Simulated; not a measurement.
`CO[SiH](Cl)Cl` + `[OH][GeH3]` → `Cl[SiH](Cl)[O][GeH3]` + CH₃OH at 400 K and 1 bar (ligand exchange at the Si–O bond).

Program: an electronic-structure code. Geometries: PBE0-D4/def2-TZVP. ΔE: electronic, gas phase. CCSD(T)/CBS adds triple-zeta CCSD(T) − MP2 to the extrapolated MP2 energy (def2 sets, frozen cores). This one scheme is used for every species. For Ge outer-core shells are correlated without core-valence functions, which leaves a few kJ/mol of doubt a bond. Scalar relativity is left out up to krypton. Each species was taken in one conformer, which may not be the lowest.

```
               species  CCSD(T)/CBS energy (Eh)  H − E (kJ/mol)  S (J/(mol·K))
       `CO[SiH](Cl)Cl`              -1324.41131           177.6          392.5
          `[OH][GeH3]`              -2153.69723           116.2          291.7
`Cl[SiH](Cl)[O][GeH3]`              -3362.49847           144.0          441.3
                 CH₃OH               -115.61712           151.2          252.6
```

H − E and S are ideal-gas, rigid-rotor, harmonic terms from PBE0-D4/def2-TZVP, for one conformer and one mirror image of each species. 1 Eh = 2625.50 kJ/mol, R = 8.31446 J/(mol·K).

Task: By hand: ΔE, ΔH, ΔS and ΔG.

Result: ΔE = (-3362.49847) + (-115.61712) − (-1324.41131) − (-2153.69723) = -0.00705 Eh = -18.5 kJ/mol. Δ(H − E) = 144.0 + 151.2 − 177.6 − 116.2 = 1.4, so ΔH = -17.1 kJ/mol. ΔS = 441.3 + 252.6 − 392.5 − 291.7 = 9.7 J/(mol·K). ΔG = -17.1 − 400 × (9.7)/1000 = -21.0 kJ/mol.

Task: By hand: the equilibrium constant, and the temperature at which ΔG would vanish if ΔH and ΔS stayed fixed.

Result: log₁₀ K = −ΔG/(RT ln 10) = 2.7. ΔH and −TΔS have one sign here, so there is no such temperature.

The number of gas molecules stays the same, so ΔS is small and ΔH decides. A doubt of 5 kJ/mol in ΔE shifts log₁₀ K by 0.7 here. Other conformers and mirror images would add mixing entropy, several J/(mol·K) or more a flexible species. Modes under 60 cm⁻¹, often nearly free rotors, make the harmonic entropy too high. These are equilibria of isolated gas molecules and say nothing of rates. Largest T1 diagnostic: 0.011 (customary marks: 0.02 for closed shells, 0.045 for open ones).

ΔS is within the doubt of such terms, so its sign, and with it that verdict, could turn.

Wall-clock times of runs on species here (6 to 9 atoms): PBE0-D4/def2-TZVP relaxation (4 runs), 2.2 to 35 s each; PBE0-D4/def2-TZVP vibrational analysis (4 runs), 11 s to 2.5 min each. They ran on 2 to 4 threads of various AMD EPYC, Arm Neoverse and Intel Xeon processors (where recorded). Some hosts were shared with other jobs. The program was a development build.
